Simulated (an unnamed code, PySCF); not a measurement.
CH6ClNSi3, SMILES Cl[Si@H]1C=N[SiH2][SiH2]1.

Coordinates come from a PBE0-D3(BJ)/def2-SVP optimisation. The structure was generated by enumeration; whether it is a known compound was not checked.

Vertical ionisation energy (IE) and electron affinity (EA) in eV. Rows of orbital energies are one-electron estimates. Where ΔSCF, EOM or ADC give a negative EA the extra electron is unbound and the value depends on the basis.

| level | IE | EA |
|---|---|---|
| −ε(HOMO), −ε(LUMO), PBE0/def2-TZVP (PySCF) | 6.72 | 1.78 |
| −ε(HOMO), −ε(LUMO), PBE/def2-TZVP (PySCF) | 5.54 | 2.80 |
| ΔSCF, CAM-B3LYP/def2-SVPD (unnamed code), final states of multiplicity 2 and 2 | 8.61 | 0.10 |
| ΔSCF, PBE/def2-SVPD (unnamed code), final states of multiplicity 2 and 2 | ___ | ___ |

Task: What belongs in the gaps? (The exact figures need the calculation; the answer reports its results.)

Result: 
- ΔSCF, PBE/def2-SVPD (unnamed code), final states of multiplicity 2 and 2, IE: 8.25
- ΔSCF, PBE/def2-SVPD (unnamed code), final states of multiplicity 2 and 2, EA: 0.39

Task: What vertical singlet–triplet gap does ΔSCF give with CAM-B3LYP/def2-SVPD (unnamed code) and with PBE/def2-SVPD (unnamed code)? (The exact figures need the calculation; the answer reports its results.)

Result: 2.69 and 2.51 eV (triplet above singlet where positive).
